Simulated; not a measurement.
Consider the ligand exchange at a Ga–C bond: `[SiH3]C[CH2][GaH2]` + `C[SeH]` → `C[Se][GaH2]` + `CC[SiH3]`.

Gas-phase electronic energies from the program, PBE0-D4/def2-TZVP geometries. CBS: MP2 limit from def2 TZ/QZ plus the TZ coupled-cluster correction, frozen cores. DFT in def2-TZVPP. For Ga, Se outer-core shells are correlated without core-valence functions, which leaves a few kJ/mol of doubt a bond. Scalar relativity is left out up to krypton. Each species was taken in one conformer, which may not be the lowest.

Problem. Is it downhill or uphill in electronic energy at CCSD(T)/CBS, and by how much? (An estimate is asked.)

Solution. The program gave: Downhill: ΔE = -128.0 kJ/mol.

Problem. What do these levels give: BLYP-D4, r2SCAN-D4, r2SCANh-D4, PBE-QIDH, BLYP, r2SCAN, BHLYP, LC-ωPBE, RPA@PBE/def2-TZVPP, MP2/def2-SVP, CCSD/def2-SVP, CCSD/CBS(def2)? (An estimate is asked.)

Solution. The program gave: BLYP-D4 -132.6, r2SCAN-D4 -132.4, r2SCANh-D4 -132.8, PBE-QIDH -131.5, BLYP -141.4, r2SCAN -133.5, BHLYP -142.8, LC-ωPBE -125.9, RPA@PBE/def2-TZVPP -121.9, MP2/def2-SVP -138.0, CCSD/def2-SVP -137.2, CCSD/CBS(def2) -130.0 kJ/mol.

Largest T1 diagnostic among the species: 0.012.

At CCSD(T), def2-SVP lies −8.0 kJ/mol from the extrapolated value and def2-TZVPP +1.9 kJ/mol. Leaving LDA and LC-ωPBE aside and taking each functional with its dispersion term where it has one, the values, not all of them listed here, spread over 11.1 kJ/mol, from BHLYP-D4 to ωB97M-V. LDA lies +14.8 kJ/mol from PBE without D4.

Wall times of runs on species here (6 to 13 atoms): BLYP-D4/def2-TZVPP single point (4 runs), 1.4 to 3 s each; CCSD(T)/def2-SVP single point (4 runs), 1.3 to 10 s each; B97M-V/def2-TZVPP single point (4 runs), 6.5 to 14 s each; PBE0-D4/def2-TZVP vibrational analysis (4 runs), 43 s to 3.8 min each. They ran on 2 to 4 threads of Arm Neoverse V1 (where recorded). Some hosts were shared, and the program was a development build.
